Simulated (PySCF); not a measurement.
ClSr, doublet, at a GFN2-xTB geometry (such geometries of metal compounds can be far from the true shape) (the spin is typed, not shown lowest) (core potentials on Sr); HF/def2-TZVP, IEF-PCM(water) (PySCF).

A correct input:

Input for PySCF:
```python
from pyscf import gto, scf, solvent

mol = gto.Mole()
mol.atom = '''
    Sr   -0.000000   -0.000000   -0.762201
    Cl    0.000000    0.000000    1.703744
'''
mol.basis = 'def2-tzvp'
mol.ecp = {'Sr': 'def2-tzvp'}
mol.charge = 0
mol.spin = 1
mol.verbose = 4
mol.build()

mf = scf.UHF(mol)
mf = mf.PCM()
mf.with_solvent.method = 'IEF-PCM'
mf.with_solvent.eps = 78.3553
mf.kernel()
```

It converges to -489.96444 Eh.

Edit:
```diff
 mf.with_solvent.method = 'IEF-PCM'
-mf.with_solvent.eps = 78.3553
+mf.with_solvent.eps = 'water'
 mf.kernel()
```

Problem. Predict the outcome of the edited job.

Solution. Eps was given the solvent's name. The program stops before any SCF cycle: `TypeError: unsupported operand type(s) for -: 'str' and 'float'`.

Edit:
```diff
 mf.with_solvent.method = 'IEF-PCM'
-mf.with_solvent.eps = 78.3553
+mf.with_solvent.eps = 1.78
 mf.kernel()
```

Problem. What does the program do after this edit?

Solution. The optical dielectric constant of water was typed for the static one. The run ends without an error, but with the wrong result: -489.95580 Eh against -489.96444 Eh for the correct input (5.42 kcal/mol).

Edit:
```diff
 mf = scf.UHF(mol)
-mf = mf.PCM()
-mf.with_solvent.method = 'IEF-PCM'
-mf.with_solvent.eps = 78.3553
+mf.PCM()
 mf.kernel()
```

Problem. What does the program do after this edit?

Solution. mf.PCM() returns a new object, which wasn't kept. The run ends without an error, but with the wrong result: -489.95128 Eh against -489.96444 Eh for the correct input (8.26 kcal/mol).
